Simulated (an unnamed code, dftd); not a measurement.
Reaction: CH2NO (SMILES C([NH])=O, doublet) → CH2NO- (SMILES O=C[NH-]) (an electron is taken up)
Each species at its own B3LYP-D3(BJ)/def2-TZVP minimum (unnamed code).

Quantity: adiabatic electron affinity (electronic), positive where energy is released, in eV. Radicals and triplets start from unrestricted determinants; spin-orbit coupling is neglected. Correlated methods leave the cores frozen. Rows without X2C or -DK are non-relativistic. CBS(X,Y): correlation extrapolated as X^-3, Hartree-Fock from the larger set. A bracket is a step between two methods taken in the basis named. The functionals are non-relativistic, so their misses hold any scalar relativity. Double hybrids freeze cores in their MP2 part. 'core' is core correlation in cc-pwCVTZ, 'X2C' scalar relativity in cc-pVTZ-DK, both at CCSD(T). def2-TZVPD holds few diffuse functions, which lowers the functionals' binding of the extra electron.

```json
[
 {"level": "B3LYP/def2-TZVPD", "program": "unnamed code", "adiabatic electron affinity (eV)": "2.82", "difference against the last row": "-0.07"},
 {"level": "r2SCANh-D4/def2-TZVPD", "program": "unnamed code + dftd4", "adiabatic electron affinity (eV)": "2.62", "difference against the last row": "-0.27"},
 {"level": "wB97X-V/def2-TZVPD", "program": "unnamed code", "adiabatic electron affinity (eV)": "2.74", "difference against the last row": "-0.15"},
 {"level": "B2GP-PLYP-D4/def2-TZVPD", "program": "unnamed code + dftd4", "adiabatic electron affinity (eV)": "2.79", "difference against the last row": "-0.10"},
 {"level": "MP2/aug-cc-pVQZ", "program": "unnamed code", "adiabatic electron affinity (eV)": "3.11", "difference against the last row": "0.22"},
 {"level": "CCSD/aug-cc-pVQZ", "program": "unnamed code", "adiabatic electron affinity (eV)": "2.70", "difference against the last row": "-0.19"},
 {"level": "CCSD(T)/aug-cc-pVDZ", "program": "unnamed code", "adiabatic electron affinity (eV)": "2.69", "difference against the last row": "-0.20"},
 {"level": "CCSDT(Q)/aug-cc-pVDZ", "program": "unnamed code", "adiabatic electron affinity (eV)": "2.69", "difference against the last row": "-0.20"},
 {"level": "CCSD(T)/CBS(aug-cc-pVTZ,aug-cc-pVQZ) + [CCSDT(Q) - CCSD(T)]/aug-cc-pVDZ + core + X2C", "program": "unnamed code", "adiabatic electron affinity (eV)": "2.89", "difference against the last row": "0.00"}
]
```
